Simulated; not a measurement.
CH2FHfNO3, SMILES `O=C=[N][Hf]([OH])([OH])[F]` at its PBE0-D4/def2-TZVP geometry, where that method's forces vanish. The species carries charge 0 and has multiplicity 1. Hf: def2 effective core potential.

```xyz
9

O     1.2800    3.3600   -1.1600
C     0.8795    2.3654   -0.7015
N     0.4675    1.3433   -0.2282
Hf   -0.2340   -0.4329    0.5179
O    -1.8936   -0.8557   -0.3229
O     1.0724   -1.7938    0.2330
F    -0.5269   -0.2448    2.3983
H    -2.6622   -1.1942   -0.7694
H     1.6172   -2.5473    0.0328
```

Task: What forces (eV/Å) does ωB97M-V/def2-TZVPP give on these atoms? (An estimate is asked.)

Result: the program gave:
```
O1   0.030  0.074 -0.036
C2   0.006  0.017 -0.004
N3   0.031  0.080 -0.029
Hf4 -0.022 -0.017  0.087
O5  -0.167 -0.059 -0.092
O6   0.125 -0.152 -0.037
F7  -0.012  0.011  0.083
H8   0.024  0.016  0.017
H9  -0.015  0.029  0.010
```

Wall-clock times of runs on this molecule (9 atoms): PBE0-D4/def2-TZVPP single point, 8 s on 2 threads; PBE0-D4/def2-TZVP relaxation, 48 s on one NVIDIA H100 GPU, with 2 threads. The processor was AMD EPYC 7R13. The hosts and some GPUs were shared, and the program was a development build.
